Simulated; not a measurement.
Values are calculated unless marked as measured or tabulated.
Initial-state core-level shifts of the actinium ion Ac+ when its valence configuration changes from [Rn] 7s2. Level of theory: scalar-relativistic Kohn-Sham, PBEsol, spin-polarised, spherical densities, point nucleus; open shells are filled with parallel spins first (spin-orbit coupling, left out, can overturn this in heavy ions) (a radial shooting solver on a logarithmic mesh with Libxc functionals). Shifts are changes of the shell-averaged eigenvalues in eV (positive: less bound).

valence              3s      3d      4s      6s
6d1 7s1          +1.434  +1.438  +1.423  +1.367
7s1 7p1          -1.205  -1.205  -1.206  -1.169
5f2              +7.159  +7.140  +7.123  +5.264
5f1 7s1          +4.759  +4.748  +4.729  +3.474
6d2              +2.710  +2.719  +2.691  +2.608
5f1 7s0.5 7p0.5  +4.190  +4.178  +4.159  +2.881
5f0.5 7s1.5      +2.655  +2.648  +2.635  +1.899

Timing: 8 timed runs behind this needed 0.37 to 0.54 s of wall time each (median 0.41 s), on one thread (processor not recorded).
